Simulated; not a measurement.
Reactions of AlBClFH2O2 (`[OH][AlH][O]B(F)Cl`).

Computed with an electronic-structure code on PBE0-D4/def2-TZVP structures; ΔE is electronic, products minus reactants. CCSD(T)/CBS adds triple-zeta CCSD(T) − MP2 to the extrapolated MP2 energy (def2 sets, frozen cores). This one scheme is used for every species, atoms too. For atomizations the MP2-based limit and the directly extrapolated one differ by several kJ/mol either way, and by 10 to 25 for some Ge, Se and Sn compounds, so smaller differences from it don't rank the levels. No spin–orbit coupling; open shells (•) take unrestricted orbitals. Spin–orbit coupling would lower the free atoms: a little for Al, B, Cl, F, O. def2 core potentials past Kr. For Br, In outer-core shells are correlated without core-valence functions, so the limit isn't a true one: a few kJ/mol of doubt a bond, and 10 to 20 or more in all where bonds break to atoms. Scalar relativity is left out up to krypton. Each species was taken in one conformer, which may not be the lowest.

(1) Order these by ΔE at CCSD(T)/CBS, lowest first. (An estimate is asked.)
A. `[OH][AlH][O]B(F)Cl` + `N=CF` → `N=C(F)B(F)Cl` + `[OH][AlH][OH]`
B. `[OH][AlH][O]B(F)Cl` + `OC(F)(F)F` → `FB(Cl)OC(F)(F)F` + `[OH][AlH][OH]`
C. `[OH][AlH][O]B(F)Cl` + HBr → `FB(Cl)Br` + `[OH][AlH][OH]`
D. `[OH][AlH][O]B(F)Cl` + `FCCCl` → `FB(Cl)CCl` + `[OH][AlH][O]CF`
E. `[OH][AlH][O]B(F)Cl` + `[OH][InH2]` → `FB(Cl)[O][InH2]` + `[OH][AlH][OH]`
F. `[OH][AlH][O]B(F)Cl` + H–F → `FB(F)Cl` + `[OH][AlH][OH]`
G. `[OH][AlH][O]B(F)Cl` → Al• + B• + Cl• + F• + 2 H• + 2 O•

Largest T1 diagnostic: 0.018, for Al•.

Results:

(1) E (-11.5 kJ/mol), F (+10.8 kJ/mol), B (+43.7 kJ/mol), C (+78.8 kJ/mol), A (+144.3 kJ/mol), D (+165.0 kJ/mol), G (+3349.5 kJ/mol).

Wall times of runs on species here (2 to 9 atoms): PBE0-D4/def2-TZVP relaxation (15 runs), 0.76 to 47 s each on 2 to 4 threads, plus one NVIDIA H100 GPU for one of the runs; PBE0-D4/def2-TZVP vibrational analysis (14 runs), 1.2 s to 2.5 min each on 2 to 4 threads, plus one NVIDIA H100 GPU for one of the runs. They ran on various AMD EPYC, Arm Neoverse and Intel Xeon processors (where recorded). Some hosts and some GPUs were shared, so the times are rough. The program was a development build.
